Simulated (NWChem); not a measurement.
```tsv
	SMILES	formula	geometry optimised at
A	S[Si](S)(F)S	SiH3S3F	PBE0/def2-SVP
B	[OH][Al]([SH])[SH]	AlH3S2O	PBE0/def2-SVP
C	C#C/C=C/C#C	C6H4	PBE-D3(BJ)/def2-SVP
D	FC(F)[SiH2]C#C	C3H4F2Si	B3LYP/6-31G* (spherical d)
```

### Question
Rank by dipole moment, lowest first, as NWChem gives it at TPSS/cc-pVDZ. Flexible species stand in one conformer each, which need not be the lowest.

### Answer
C (0.00 D), A (0.71 D), B (1.07 D), D (2.01 D)
